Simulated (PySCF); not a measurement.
SMILES CC(=O)[O-] (C2H3O2 (anion, charge -1)) (PBE/def2-SVP optimised geometry):

```
7

C     -0.464    -0.815    -0.056
C      0.206     0.625     0.000
O      1.466     0.625     0.000
O     -0.606     1.588     0.000
H      0.188    -1.588     0.407
H     -1.466    -0.818     0.428
H     -0.617    -1.109    -1.120
```

Calculation: PBE/def2-TZVPD run with PySCF 2.14.0.

### Question
What are the frontier orbital energies?

### Answer
HOMO-2 -0.47 eV, HOMO-1 0.10 eV, HOMO 0.28 eV, LUMO 3.60 eV, LUMO+1 4.49 eV.

On the same geometry PBE0/def2-TZVPD run with PySCF gives HOMO-2 -1.77 eV, HOMO-1 -1.35 eV, HOMO -1.32 eV, LUMO 4.13 eV, LUMO+1 4.93 eV.

Meta-Löwdin charges at PBE/def2-TZVPD: C1 -0.43, C2 0.45, O3 -0.65, O4 -0.65, H5 0.09, H6 0.09, H7 0.09.
